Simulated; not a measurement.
Results of a calculation; reference values are marked as such.
Species: Cm3+. Configuration: [Rn] 5f7.

Code: a radial shooting solver on a logarithmic mesh with Libxc functionals. Model: non-relativistic Kohn-Sham, r2SCAN, spin-polarised, spherical densities, point nucleus; open shells are filled with parallel spins first (spin-orbit coupling, left out, can overturn this in heavy ions); meta-GGA in the generalised Kohn-Sham scheme; relativity is left out, which matters for an element this heavy.

Energy parts (eV):
part                       energy
total                  -772707.56
kinetic                 772560.49
electron-nucleus      -1830760.43
Hartree                 298199.54
exchange-correlation    -12707.16

Orbitals (lengths in bohr, moments of r in powers of bohr):
orbital	occ.	eigenvalue (eV)	<1/r>	<r^4>
1s up	1	-109875.7	95.43	2.764e-07
1s down	1	-109875.7	95.43	2.764e-07
2s up	1	-19276.73	22.68	0.00004294
2s down	1	-19276.70	22.68	0.00004294
2p up	3	-18671.50	22.72	0.00002656
2p down	3	-18671.48	22.72	0.00002656
3s up	1	-4956.427	8.975	0.001362
3s down	1	-4954.599	8.976	0.001362
3p up	3	-4658.316	8.934	0.001177
3p down	3	-4656.674	8.935	0.001177
3d up	5	-4101.998	8.882	0.0007455
3d down	5	-4100.859	8.883	0.0007451
4s up	1	-1303.580	4.107	0.02535
4s down	1	-1303.344	4.106	0.02533
4p up	3	-1163.146	4.028	0.02588
4p down	3	-1162.820	4.027	0.02585
4d up	5	-901.2957	3.878	0.02638
4d down	5	-900.7243	3.877	0.02633
4f up	7	-538.2978	3.654	0.02541
4f down	7	-537.0851	3.653	0.02530
5s up	1	-309.0620	1.916	0.4334
5s down	1	-303.5529	1.928	0.4266
5p up	3	-253.0732	1.828	0.5174
5p down	3	-247.2487	1.840	0.5096
5d up	5	-154.3885	1.633	0.8128
5d down	5	-148.0252	1.644	0.8093
5f up	7	-40.1562	1.194	3.747
5f down	0	-33.9952	1.171	4.643
6s up	1	-64.7594	0.8299	10.25
6s down	1	-61.3304	0.8005	11.54
6p up	3	-48.4092	0.7451	15.73
6p down	3	-45.8034	0.7161	17.81

The highest occupied level is 5f up at -40.156 eV. Summed over all electrons, <r^2> = 52.50 bohr^2, which gives a Langevin (diamagnetic) susceptibility term of -41.6 x 10^-6 cm^3/mol. The density falls to 0.001 e/bohr^3 at r = 3.48 bohr.

Time and hardware: the calculation behind this took 0.2 s (wall time) on one thread (processor not recorded).
